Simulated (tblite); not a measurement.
Species: C7H7FN (doublet state).
SMILES with atom numbers: `[NH:1][CH2:2][c:3]1[cH:4][cH:5][c:6]([F:7])[cH:8][cH:9]1` (hydrogens: H10 on N1; H11, H12 on C2; H13 on C4; H14 on C5; H15 on C8; H16 on C9)

Structure optimised with GFN2-xTB, isolated species. This method treats the open shell by occupation alone, without spin polarisation.

Task: List the bond lengths, angles and torsions at this level.

Result: 
```tsv
bond	length (Å)
N1–C2	1.398
C2–C3	1.506
C3–C4, C3–C9	1.390
C4–C5, C8–C9	1.383
C5–C6, C6–C8	1.383
C6–F7	1.350
N1–H10	1.018
C2–H11, C2–H12	1.105
C4–H13, C9–H16	1.080
C5–H14, C8–H15	1.079
```

Bonds in one row agree within 0.01 Å and their mean is given. A selection of angles:
```tsv
angle	degrees
N1–C2–C3	116.7
C2–C3–C4	120.0
C2–C3–C9	120.6
C4–C3–C9	119.2
C3–C4–C5	120.8
C4–C5–C6	118.6
C5–C6–F7	119.1
C5–C6–C8	121.9
H10–N1–C2	112.3
```

Dihedral angles: N1–C2–C3–C4 -79° (synclinal); H10–N1–C2–C3 1° (synperiplanar). The mirror-image conformer, all signs reversed, is as good.

The C–C distances run from 1.383 Å (C4–C5, aromatic) to 1.506 Å (C2–C3, drawn single), a spread of 0.123 Å. Of the pairs four or more bonds apart, H12···H16 is among the closest relative to their van der Waals radii: 2.44 Å, 102 % of the sum of Bondi's values. C4 (carbon bonded to 2 C and H) is planar (angles 120.8°, 119.6° and 119.6°, sum 360.0°, 0.00 Å off the plane of its three neighbours). N1 (nitrogen bonded to C and H) is bent (angle 112.3°). C6 (carbon bonded to 2 C and F) is planar (angles 121.9°, 119.1° and 119.0°, sum 360.0°, 0.00 Å off the plane of its three neighbours). C3 (carbon bonded to 3 C) is planar (angles 120.6°, 120.0° and 119.2°, sum 359.9°, 0.03 Å off the plane of its three neighbours). The 6-membered ring C3–C4–C5–C6–C8–C9 has internal angles of 118.6° to 121.9°; it is planar, 0.00 Å rms from its mean plane, widest ring torsion 1°.

Point group: C1 (no symmetry element, even within 0.4 Å). GFN2-xTB frequencies show an imaginary mode (42i cm⁻¹), so the point is no minimum at that level. Torsions: H–N1–C2–C3 1°, N1–C2–C3–C4 -79°.

On an Arm Neoverse V1 with one thread, shared host with 32 logical CPUs at a one-minute load of 14, this took 0.28 s of wall time. That covers the optimisation of the geometry.

These are computed values.
